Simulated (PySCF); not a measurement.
The same groups moved round the core (silole methyl+methyl+methyl+methyl). All species are isolated molecules in the gas phase. Strings in code marks are SMILES.

The numbers are results of ωB97X-D3(BJ)/def2-TZVP // B3LYP-D3(BJ)/def2-SVP run with PySCF 2.14.0, not measurements. All candidates: neutral, multiplicity 1. Excitations are Tamm–Dancoff values on a coarser integration grid. The basis has no diffuse functions, so Rydberg states are missing or too high.

The dipole moment is 1.12 D and the HOMO–LUMO gap is 9.28 eV. The T1 excitation (TDA) comes out as 2.77 eV.

Q: Identify which member has these values.
A) `CC1=CC=C(C)[Si]1(C)C`
B) `CC1=C(C)C(C)=C(C)[SiH2]1`
C) `CC1=CC(C)=C(C)[Si@@H]1C`
D) `CC1=C(C)[Si](C)(C)C=C1`

A: B, `CC1=C(C)C(C)=C(C)[SiH2]1`. The others give `CC1=CC(C)=C(C)[Si@@H]1C`: 0.55 D, 9.33 eV, 2.78 eV; `CC1=C(C)[Si](C)(C)C=C1`: 0.33 D, 9.44 eV, 2.81 eV; `CC1=CC=C(C)[Si]1(C)C`: 0.53 D, 9.32 eV, 2.70 eV
